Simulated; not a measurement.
Values are calculated unless marked as measured or tabulated.
Species: Rh4+. Configuration: [Ar] 3d10 4p6 4d5 5p2 (not the ground configuration). Level of theory: non-relativistic Kohn-Sham, PBE, spin-polarised, spherical densities, point nucleus; open shells are filled with parallel spins first (spin-orbit coupling, left out, can overturn this in heavy ions); relativity is left out, which matters for an element this heavy (a radial shooting solver on a logarithmic mesh with Libxc functionals).

Local quantities along the radius. ELF = 1/(1 + alpha^2) is the electron localisation function; alpha = (tau - tau_W)/tau_unif compares the Pauli kinetic energy density with that of the uniform gas (summed over spins); s = |grad rho|/(2 (3 pi^2)^(1/3) rho^(4/3)) is the reduced gradient; -r V(r) is the screened charge that the Kohn-Sham potential of spin up presents (atomic units); 4 pi r^2 rho is in e/bohr.

| r (bohr) | ELF | alpha | s | -r V(r) | 4 pi r^2 rho |
|---|---|---|---|---|---|
| 0.002582 | 1.000 | 0.02242 | 0.3937 | 44.50 | 4.223 |
| 0.003417 | 0.999 | 0.02480 | 0.4034 | 44.32 | 6.859 |
| 0.004521 | 0.999 | 0.02837 | 0.4166 | 44.09 | 10.87 |
| 0.005981 | 0.999 | 0.03390 | 0.4346 | 43.79 | 16.70 |
| 0.007914 | 0.998 | 0.04292 | 0.4591 | 43.39 | 24.58 |
| 0.01047 | 0.997 | 0.05868 | 0.4928 | 42.87 | 34.26 |
| 0.01385 | 0.992 | 0.08857 | 0.5389 | 42.20 | 44.44 |
| 0.01833 | 0.978 | 0.1513 | 0.6002 | 41.35 | 52.66 |
| 0.02426 | 0.919 | 0.2967 | 0.6731 | 40.28 | 56.01 |
| 0.03209 | 0.708 | 0.6422 | 0.7243 | 38.95 | 53.50 |
| 0.04246 | 0.391 | 1.248 | 0.6520 | 37.33 | 49.00 |
| 0.05618 | 0.326 | 1.437 | 0.4149 | 35.39 | 50.23 |
| 0.07434 | 0.546 | 0.9126 | 0.2844 | 33.17 | 60.56 |
| 0.09836 | 0.742 | 0.5899 | 0.3559 | 30.59 | 70.28 |
| 0.1301 | 0.687 | 0.6750 | 0.4985 | 27.67 | 65.31 |
| 0.1722 | 0.377 | 1.285 | 0.5101 | 24.47 | 50.88 |
| 0.2278 | 0.373 | 1.297 | 0.2588 | 21.16 | 48.52 |
| 0.3015 | 0.688 | 0.6730 | 0.2716 | 17.90 | 55.70 |
| 0.3989 | 0.761 | 0.5610 | 0.5064 | 14.82 | 46.34 |
| 0.5278 | 0.422 | 1.170 | 0.7912 | 12.14 | 23.81 |
| 0.6983 | 0.203 | 1.981 | 0.4545 | 9.912 | 13.49 |
| 0.9239 | 0.623 | 0.7780 | 0.3538 | 8.270 | 13.64 |
| 1.222 | 0.638 | 0.7539 | 0.6945 | 6.833 | 9.786 |
| 1.617 | 0.318 | 1.466 | 1.048 | 5.780 | 4.277 |
| 2.14 | 0.291 | 1.560 | 1.007 | 5.207 | 1.931 |
| 2.832 | 0.509 | 0.9818 | 1.520 | 4.848 | 0.9174 |
| 3.747 | 0.313 | 1.483 | 3.515 | 4.558 | 0.2209 |
| 4.957 | 0.027 | 5.964 | 11.08 | 4.397 | 0.01831 |
| 6.559 | 0.000 | 67.04 | 53.71 | 4.128 | 0.0003597 |

On this mesh the ELF has minima near r = 0.049, 0.20, 0.70, 1.9 bohr, which separate the shells, and maxima near 0.11 (0.75), 0.35 (0.76), 1.1 (0.69), 2.8 (0.51).

Self-consistent cycle (total energy in hartree, residual of the potential): 1: -4668.950451, 1e+01; 2: -4674.316525, 5e+00; 3: -4676.417629, 4e-01; 4: -4676.419545, 2e-01; 5: -4676.423651, 5e-03; 6: -4676.423657, 3e-03; 7: -4676.423658, 4e-04; 8: -4676.423658, 4e-05; 9: -4676.423658, 3e-06; 10: -4676.423658, 1e-06; 11: -4676.423658, 3e-07; 12: -4676.423658, 6e-09.

Run time: the run behind this took 0.16 s of wall time on one thread (processor not recorded).
